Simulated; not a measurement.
**Energy profile**

The step: CH₄AlF ([CH3][AlH][F]) + H₂O → CH₄AlFO ([CH3][Al]([OH])[F]) + H₂; bonds formed: H2–H5; dative contacts that become bonds: Al1–O6; bonds broken: Al1–H2, H5–O6 (atoms numbered as in the saddle structure below).

```xyz
10
angstrom
Al -0.4793 -0.0209 -0.1779
H -0.4763 1.6868 -0.6358
C 0.3785 -0.4325 1.5023
F -1.9439 -0.6734 -0.6028
H 0.0833 1.1672 -1.3929
O 0.5651 0.0883 -1.7041
H 1.3313 0.0928 1.6063
H -0.2505 -0.1544 2.3524
H 0.5794 -1.5052 1.5863
H 0.2123 -0.2485 -2.5338
```

Electronic energies by CCSD(T) at an estimated basis limit (MP2 extrapolated from triple and quadruple zeta, plus CCSD(T) − MP2 in triple zeta), on PBE0-D4/def2-TZVP structures; CH₆AlFO, singlet; no counterpoise correction. Basis: def2-TZVPP and def2-QZVPP; cores frozen in the correlated methods. Extrapolation: Hartree–Fock as exp(−7.88 √X), correlation as X^−2.97.

Q: Give the profile in eV, counted from the separated reactants. (An estimate is asked for; the value comes from the calculation.)

A: The calculation gives:
| point | eV |
| --- | --- |
| separated: CH₄AlF (linked as [CH3][AlH][F]; Al1, H2, C3, F4, H7, H8, H9; singlet) + H₂O (H5, O6, H10; singlet) | 0.000 |
| start structure | -0.949 |
| saddle | -0.201 |
| end structure | -1.362 |
| separated: CH₄AlFO (linked as [CH3][Al]([OH])[F]; Al1, C3, F4, O6, H7, H8, H9, H10; singlet) + H₂ (H2, H5; singlet) | -1.288 |
The saddle lies below the separated reactants: the barrier is submerged.

The T1 diagnostic stays at or below 0.012.

The step is the kind of ligand exchange by which a precursor binds to a hydroxyl group, or is hydrolysed, in atomic layer deposition of oxides.

For scale, one of the runs: CCSD(T)/def2-TZVPP, 219 basis functions, launched by `dft run in.yaml --threads 4 --pin off --events-out ev --progress --plain --max-ram 9574MiB`. Time: 62 s of wall clock on 4 CPU threads of an Arm Neoverse V2; the host was shared. Peak host memory: 3.4 GiB.
